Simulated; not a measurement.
Correlation energies from several functionals, in hartree. Species: Am2+ [Rn] 5f7; Fe3+ [Ar] 3d5. All-electron calculation, non-relativistic Kohn-Sham, exchange-only LDA, spin-polarised, spherical densities, point nucleus. Program: a radial shooting solver on a logarithmic mesh with Libxc functionals. Every spin shell is full or empty, so the densities are truly spherical. Functionals are evaluated on that one density, not self-consistently.

[
 {"functional": "PW92", "Am2+": "-9.9545", "Fe3+": "-2.0214"},
 {"functional": "VWN5", "Am2+": "-9.9940", "Fe3+": "-2.0316"},
 {"functional": "Chachiyo", "Am2+": "-9.8444", "Fe3+": "-1.9825"},
 {"functional": "PBEsol", "Am2+": "-6.6230", "Fe3+": "-1.1794"},
 {"functional": "P86", "Am2+": "-6.6527", "Fe3+": "-1.1597"},
 {"functional": "AM05", "Am2+": "-9.4166", "Fe3+": "-1.8564"},
 {"functional": "OP (B88)", "Am2+": "-5.0364", "Fe3+": "-1.0186"},
 {"functional": "revTPSS", "Am2+": "-5.9779", "Fe3+": "-1.0451"},
 {"functional": "r2SCAN", "Am2+": "-6.0041", "Fe3+": "-1.0257"},
 {"functional": "B95", "Am2+": "-7.4223", "Fe3+": "-1.2245"},
 {"functional": "Tao-Mo", "Am2+": "-5.8227", "Fe3+": "-0.96722"}
]

Timing: of two timed runs behind this, the shorter took 0.35 s of wall time and the longer 0.67 s, on one thread (processor not recorded).
